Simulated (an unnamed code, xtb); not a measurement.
One start, two levels: tetrasilane (intended: SMILES [SiH3][SiH2][SiH2][SiH3]), all coordinates scaled by 0.88.

```xyz
14

Si     0.8704     1.7542    -0.9299
Si    -0.9059     1.0362    -0.2457
Si    -0.9323    -1.0055    -0.0801
Si     0.4756    -1.7676     1.1773
H      0.9306     3.0354    -1.0623
H      1.8335     1.4247    -0.1363
H      1.1606     1.2563    -2.0837
H     -1.8799     1.4671    -0.9846
H     -1.1701     1.5497     0.9155
H     -0.7593    -1.5085    -1.2638
H     -2.1049    -1.4474     0.2499
H      0.3838    -1.2528     2.3565
H      0.4341    -3.0470     1.3343
H      1.6637    -1.4947     0.7528
```
Charge 0, spin multiplicity 1.

With GFN2-xTB (xtb 6.7.1) the first stationary point (very flat minimum (lowest mode 16 cm⁻¹; its symmetry is not resolved)) lies 170.5 kcal/mol below the start; the intended bonds are there.

**Question.** What does PBE0/def2-TZVP, restricted as run in the unnamed code give from the same start?

**Answer.** The same connectivity: the first stationary point (minimum) lies 161.3 kcal/mol below the start; the intended bonds are there; point group C2.
Distances (Å): Si1–Si2 2.342, Si1–H5 1.488, Si1–H6 1.488, Si1–H7 1.488, Si2–Si3 2.343, Si2–H8 1.491, Si2–H9 1.491, Si3–Si4 2.342, Si3–H10 1.491, Si3–H11 1.491, Si4–H12 1.488, Si4–H13 1.488, Si4–H14 1.488; angles (°): Si2–Si1–H5 110.8, Si2–Si1–H6 110.0, Si2–Si1–H7 110.1, H5–Si1–H6 108.7, H5–Si1–H7 108.7, H6–Si1–H7 108.5, Si1–Si2–Si3 111.5, Si1–Si2–H8 109.3, Si1–Si2–H9 109.2, Si3–Si2–H8 109.8, Si3–Si2–H9 109.0, H8–Si2–H9 107.9, Si2–Si3–Si4 111.5, Si2–Si3–H10 109.1 (the first ones only).  Bonds are judged by distance (1.2 times the sum of covalent radii, 1.32 for bridging hydrogen, 1.5 where pieces are held stiffly; atoms across a flat four-ring of two O, N, S or halogen bridges, and doubly bridged s-block atoms, are not joined).
